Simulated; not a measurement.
Reactions of `[NH2][GaH][AlH2]`.

Program: an electronic-structure code. Geometries: PBE0-D4/def2-TZVP. ΔE: electronic, gas phase. CBS: MP2 limit from def2 TZ/QZ plus the TZ coupled-cluster correction, frozen cores. This one scheme is used for every species. For Ga outer-core shells are correlated without core-valence functions, which leaves a few kJ/mol of doubt a bond. Scalar relativity is left out up to krypton. Each species was taken in one conformer, which may not be the lowest. Close contacts that the SMILES don't draw, and that count in the energies: O···B 1.68 Å in `BCO`.

```csv
reaction,CCSD(T)/CBS(def2) (kcal/mol)
`[NH2][GaH][AlH2]` + `BCO` → `OC[BH][AlH2]` + `[NH2][GaH2]`,13.0
`[NH2][GaH][AlH2]` + `C=C(N)[SiH3]` → `C=C([SiH3])[NH][AlH2]` + `[NH2][GaH2]`,-19.3
`[NH2][GaH][AlH2]` + `O[SiH3]` → `[NH2][GaH][SiH2]O` + `[AlH3]`,3.6
`[NH2][GaH][AlH2]` + `NCS` → `[AlH2][NH]CS` + `[NH2][GaH2]`,-20.6
`[NH2][GaH][AlH2]` + `CC(O)F` → `CC(F)[O][GaH][NH2]` + `[AlH3]`,-9.8
`[NH2][GaH][AlH2]` + `CC(=N)O` → `C/C(O)=[N]\[AlH2]` + `[NH2][GaH2]`,?
`[NH2][GaH][AlH2]` + `FBF` → `F[B](F)[AlH2]` + `[NH2][GaH2]`,13.3
`[NH2][GaH][AlH2]` + `NC(O)=S` → `NC(=S)[O][AlH2]` + `[NH2][GaH2]`,?
`[NH2][GaH][AlH2]` + NH₃ → `[NH2][GaH][NH2]` + `[AlH3]`,?
```

Fill in the missing values. (Estimate.)

The program gave: `[NH2][GaH][AlH2]` + `CC(=N)O` → `C/C(O)=[N]\[AlH2]` + `[NH2][GaH2]`: -16.6 kcal/mol; `[NH2][GaH][AlH2]` + `NC(O)=S` → `NC(=S)[O][AlH2]` + `[NH2][GaH2]`: -21.1 kcal/mol; `[NH2][GaH][AlH2]` + NH₃ → `[NH2][GaH][NH2]` + `[AlH3]`: -3.4 kcal/mol.

Largest T1 diagnostic: 0.017, for `NC(=S)[O][AlH2]`.

Wall times of runs on species here (4 to 13 atoms): PBE0-D4/def2-TZVP relaxation (21 runs), 1.1 s to 1.7 min each on 2 to 4 threads, plus one NVIDIA H100 GPU for one of the runs; PBE0-D4/def2-TZVP vibrational analysis (17 runs), 6 s to 3.9 min each on 2 to 4 threads, plus one NVIDIA H100 GPU for one of the runs. They ran on various AMD EPYC, Arm Neoverse and Intel Xeon processors (where recorded). Some hosts and some GPUs were shared with other jobs. The program was a development build.
